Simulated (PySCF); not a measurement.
Zero-point energy (kcal/mol) of eight halogen compounds: PBE-D3(BJ) beside PBE0-D3(BJ), computed with PySCF for isolated molecules in the bases named; differences from unrounded values. The eight are the first of their class met in an unordered collection, after screening for sound electronic states; none was chosen by its value. Each level has its own optimised geometry.

| molecule | basis | PBE0-D3(BJ) | PBE-D3(BJ) | difference |
|---|---|---|---|---|
| C5H5FO, SMILES O=C1CCC=C1F | def2-SVP | 56.93 | 54.79 | -2.13 |
| (3Z)-4-fluoropenta-1,3-diene (C₅H₇F), SMILES C=C/C=C(/C)F | def2-SVP | 66.64 | 64.40 | -2.25 |
| 2-bromobuta-1,3-diene (C4H5Br), SMILES C(C(=C)Br)=C | def2-SVP | 47.56 | 45.90 | -1.66 |
| 1,1-difluoro-2-methylprop-1-ene (C4H6F2), SMILES CC(C)=C(F)F | def2-SVP | 58.56 | 56.51 | -2.05 |
| C2BrCl2F, SMILES F/C(Cl)=C(/Cl)Br | def2-SVP | 10.58 | 10.00 | -0.57 |
| 2-fluoropenta-1,4-diene (C5H7F), SMILES C=CCC(=C)F | def2-SVP | 66.59 | 64.31 | -2.28 |
| 2,3,3-trifluoroprop-1-ene (C3H3F3), SMILES FC(F)C(F)=C | def2-SVP | 36.65 | 35.13 | -1.52 |
| 3-fluoropenta-1,2,4-triene (C₅H₅F), SMILES C=C=C(F)C=C | def2-SVP | 51.62 | 49.73 | -1.89 |

PBE-D3(BJ) lies below PBE0-D3(BJ) in 8 and above it in 0 of the eight; the mean signed difference is -1.79 and the largest -2.28 kcal/mol.
